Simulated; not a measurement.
Reactions of CH2F2NP, SMILES `FC(F)=NP`.

Program: an electronic-structure code. Geometries: PBE0-D4/def2-TZVP. ΔE: electronic, gas phase. CCSD(T)/CBS is the MP2 limit (def2-TZVPP, def2-QZVPP) plus CCSD(T) − MP2 in def2-TZVPP, frozen cores. DFT in def2-TZVPP. For Ga, Ge, Se outer-core shells are correlated without core-valence functions, which leaves a few kJ/mol of doubt a bond. Scalar relativity is left out up to krypton. One conformer a species, not always the lowest.

| reaction | PBE0-D4 (kJ/mol) | HF/CBS(def2) (kJ/mol) | ωB97X-V (kJ/mol) | CCSD(T)/CBS(def2) (kJ/mol) |
| --- | --- | --- | --- | --- |
| `FC(F)=NP` + `N=C(O)O` → `OC(O)=NP` + `N=C(F)F` | -15 | -9 | -13 | -13 |
| `FC(F)=NP` + `[BH2][GeH2][CH3]` → `[BH2][GeH2][PH2]` + `CN=C(F)F` | -7 | 6 | 2 | 1 |
| `FC(F)=NP` + `[PH2][GaH2]` → `P[PH][GaH2]` + `N=C(F)F` | -35 | 5 | -21 | -33 |
| `FC(F)=NP` + `OCS[SiH3]` → `OCSP` + `FC(F)=N[SiH3]` | -30 | -34 | -30 | -33 |
| `FC(F)=NP` + `C[SeH]` → `C[Se]P` + `N=C(F)F` | -50 | -38 | -42 | -49 |
| `FC(F)=NP` + `CN=C(O)O` → `OC(O)=NP` + `CN=C(F)F` | -16 | -15 | -14 | -14 |

Largest T1 diagnostic: 0.014, for `P[PH][GaH2]`.

Wall times of runs on species here (5 to 10 atoms): PBE0-D4/def2-TZVPP single point (15 runs), 1.5 to 7 s each on 2 to 4 threads; PBE0-D4/def2-TZVP vibrational analysis (14 runs), 43 s to 4.5 min each on 2 threads. They ran on various Arm Neoverse and Intel Xeon processors (where recorded). Some hosts were shared, and the program was a development build.
